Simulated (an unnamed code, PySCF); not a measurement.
Another site gives an ion 2.96 eV lower (`c1cc[nH+]cc1`) at the level frozen-core CCSD(T)/cc-pVTZ // PBE0-D4/def2-TZVP (unnamed code).

Excitations are Tamm–Dancoff values on a coarser integration grid. The basis has no diffuse functions, so Rydberg states are missing or too high.

# C$_{5}$H$_{6}$N, SMILES `C1[CH+]C=NC=C1` (not the most basic site) (charge 1, multiplicity 1)

Calculation: PBE0-D4/def2-TZVP (PySCF).

- HOMO = -13.27 eV
- HOMO–LUMO gap = 3.81 eV
- LUMO = -9.47 eV
- S1 excitation (TDA) = 2.12 eV
- S1 oscillator strength = 0.002
- brightest of the four lowest singlets (TDA) = 4.38 eV
- T1 excitation (TDA) = 1.33 eV
- S1–T1 gap (TDA) = 0.79 eV
- vertical ionisation energy (Delta-SCF) = 15.36 eV
- adiabatic ionisation energy (no zero-point term) = 14.81 eV
- hole reorganisation energy (four-point) = 1.092 eV
- vertical electron affinity (Delta-SCF) = 7.53 eV
- adiabatic electron affinity (no zero-point term) = 7.67 eV
- electron reorganisation energy (four-point) = 0.261 eV
- total energy = -248.3467 Ha
- cost = very roughly 4 core-minutes

```xyz
12

C      0.9986    -0.7944    -0.0346
C      1.4837     0.4925    -0.0773
N      0.6728     1.5537    -0.0557
C     -0.6548     1.4217     0.0087
C     -1.2614     0.1875     0.0563
C     -0.4320    -0.9977     0.0357
H      1.6643    -1.6508    -0.0526
H      2.5472     0.6987    -0.1304
H     -1.2313     2.3403     0.0216
H     -2.3405     0.0892     0.1085
H     -0.6841    -1.6574     0.8945
H     -0.7625    -1.6833    -0.7748
```
Charge +1, spin multiplicity 1.
